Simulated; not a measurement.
The mendelevium ion Md+, configuration [Rn] 5f13 7s1. Calculated with a radial shooting solver on a logarithmic mesh with Libxc functionals: Dirac Kohn-Sham, PBE, spin-unpolarised, spherical densities, point nucleus; open shells fill j = l - 1/2 first.

X-ray form factor f0, the Fourier transform of the density (f0(0) = 100):

| sin(theta)/lambda (1/angstrom) | f0 (electrons) |
|---|---|
| 0.05 | 98.823 |
| 0.1 | 95.705 |
| 0.15 | 91.446 |
| 0.2 | 86.668 |
| 0.25 | 81.758 |
| 0.3 | 76.966 |
| 0.4 | 68.302 |
| 0.5 | 61.122 |
| 0.6 | 55.249 |
| 0.8 | 46.275 |
| 1 | 39.703 |
| 1.25 | 33.459 |
| 1.5 | 28.436 |
| 2 | 20.773 |

The calculation behind this took 0.31 s of wall time on one thread (processor not recorded).
